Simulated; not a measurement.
Species: Pa I. Configuration: [Rn] 5f1 6d2 7s2 (not the ground configuration).

All-electron calculation, Dirac Kohn-Sham, PBE, spin-unpolarised, spherical densities, finite nucleus; open shells are shared between the two j in proportion to 2j + 1; Fermi nuclear charge, rms radius 5.6995 fm. Program: a radial shooting solver on a logarithmic mesh with Libxc functionals.

Energy parts (hartree):
part                       energy
total                 -27286.3606
kinetic                33180.4800
electron-nucleus      -70188.0542
Hartree                10189.8609
exchange-correlation    -468.6473

Orbitals (lengths in bohr, moments of r in powers of bohr; <r^-3> diverges for s and p1/2; r(90%) holds 90 % of the orbital's charge):
| orbital | occ. | eigenvalue (hartree) | <r^-3> | r(90%) |
|---|---|---|---|---|
| 1s1/2 | 2 | -4139.181 | - | 0.0257 |
| 2s1/2 | 2 | -770.0124 | - | 0.0909 |
| 2p1/2 | 2 | -742.9500 | - | 0.0788 |
| 2p3/2 | 4 | -609.7373 | 33950 | 0.0922 |
| 3s1/2 | 2 | -193.7470 | - | 0.221 |
| 3p1/2 | 2 | -181.2860 | - | 0.213 |
| 3p3/2 | 4 | -150.6856 | 8381 | 0.238 |
| 3d3/2 | 4 | -130.6042 | 1489 | 0.213 |
| 3d5/2 | 6 | -124.3580 | 1153 | 0.220 |
| 4s1/2 | 2 | -49.10471 | - | 0.467 |
| 4p1/2 | 2 | -43.47859 | - | 0.470 |
| 4p3/2 | 4 | -35.54636 | 2196 | 0.521 |
| 4d3/2 | 4 | -26.49046 | 364.9 | 0.531 |
| 4d5/2 | 6 | -25.02672 | 275.1 | 0.546 |
| 4f5/2 | 6 | -13.13935 | 67.26 | 0.559 |
| 4f7/2 | 8 | -12.76200 | 63.03 | 0.567 |
| 5s1/2 | 2 | -10.92478 | - | 0.964 |
| 5p1/2 | 2 | -8.75687 | - | 1.01 |
| 5p3/2 | 4 | -6.90847 | 510.0 | 1.12 |
| 5d3/2 | 4 | -3.71822 | 69.55 | 1.29 |
| 5d5/2 | 6 | -3.44397 | 51.78 | 1.33 |
| 6s1/2 | 2 | -1.76348 | - | 2.12 |
| 6p1/2 | 2 | -1.13093 | - | 2.40 |
| 6p3/2 | 4 | -0.81639 | 83.67 | 2.74 |
| 5f5/2 | 0.428571 | -0.20027 | 5.441 | 2.38 |
| 5f7/2 | 0.571429 | -0.17149 | 4.960 | 2.46 |
| 7s1/2 | 2 | -0.16558 | - | 5.82 |
| 6d3/2 | 0.8 | -0.12727 | 5.465 | 4.63 |
| 6d5/2 | 1.2 | -0.10657 | 3.800 | 4.93 |

The highest occupied level is 6d5/2 at -2.900 eV. The electron density at the nucleus is 5.723e+06 e/bohr^3. The density falls to 0.001 e/bohr^3 at r = 5.41 bohr.

The calculation behind this took 0.2 s of wall time on one thread (processor not recorded).
